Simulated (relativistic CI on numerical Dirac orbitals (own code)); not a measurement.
Db XLVII: sensitivity of the levels to the model

Base calculation: Dirac-Coulomb-Breit CI, KLI orbitals optimised for each configuration, a model potential for QED, unscaled Slater integrals.

Configuration list (outside the closed core [Ar] 3d10): 4s2.4p6.4d10.4f13, 4s2.4p6.4d9.4f14, 4s2.4p6.4d10.4f12.5s, 4s2.4p6.4d10.4f11.5s2, 4s2.4p6.4d10.4f12.5p, 4s2.4p5.4d10.4f14, 4s2.4p6.4d10.4f11.5s.5p, 4s2.4p6.4d10.4f12.5d, 4s2.4p6.4d9.4f13.5s, 4s2.4p6.4d10.4f11.5p2, 4s2.4p6.4d9.4f12.5s2, 4s.4p6.4d10.4f14, 4s2.4p6.4d8.4f14.5s, 4s2.4p6.4d10.4f12.5f, 4s2.4p6.4d9.4f13.5p, 4s2.4p6.4d8.4f14.5p. Levels of other configurations are missing.

Variants: (1) valence Slater integrals scaled by 0.9; (2) only the first 3 configurations. Shifts of the energy above 4s2.4p6.4d10.4f13 2F°_7/2, in eV, for the lowest level and the first level of each name with at least 55 % of one term (blank where a level changes its place among those of its configuration and J or its character, or is not in the variant):

| Level | Base | Δ(1) | Δ(2) |
| --- | --- | --- | --- |
| 4s2.4p6.4d10.4f13 2F°_7/2 | 0.000 | 0.000 | 0.000 |
| 4s2.4p6.4d10.4f13 2F°_5/2 | 26.146 | -0.014 | -0.011 |
| 4s2.4p6.4d10.4f12.5s 4H_13/2 | 342.773 | +0.584 | +0.237 |
| 4s2.4p6.4d10.4f12.5s 2H_11/2 | 344.783 | +0.392 | +0.285 |
| 4s2.4p6.4d10.4f12.5s 4F_9/2 | 345.060 | +0.360 | +0.391 |
| 4s2.4p6.4d10.4f12.5s 4H_9/2 | 368.929 | +0.594 | +0.322 |
| 4s2.4p6.4d10.4f12.5s 4H_11/2 | 368.930 | +0.561 | +0.205 |
| 4s2.4p6.4d10.4f12.5s 4F_7/2 | 370.947 | +0.415 | +0.428 |
| 4s2.4p6.4d10.4f12.5s 4F_5/2 | 372.292 | +0.289 | +0.447 |
| 4s2.4p6.4d10.4f12.5s 4P_5/2 | 378.433 | -0.294 | +0.608 |
| 4s2.4p6.4d10.4f12.5s 2I_13/2 | 380.155 | -0.620 | +0.257 |
| 4s2.4p6.4d10.4f12.5s 2I_11/2 | 380.301 | -0.606 | +0.372 |
| 4s2.4p6.4d10.4f12.5s 4P_3/2 | 382.710 | -0.691 | +0.759 |
| 4s2.4p6.4d10.4f12.5s 2P_1/2 | 384.115 | -0.843 | +0.730 |

At this charge energies of transitions that change n are usually good to better than 1 %, and those within a shell (Δn = 0) to a few per cent.

Ionisation energy from the two ground configurations alone: base 2428.07 eV.

LS names give the leading component of a level, which can be under half, so a name can repeat, a term be missing and a line seem to break the LS rules.

Cost: 3 timed runs behind this took 0.16 to 3 s of wall time each, on one thread (processor not recorded).
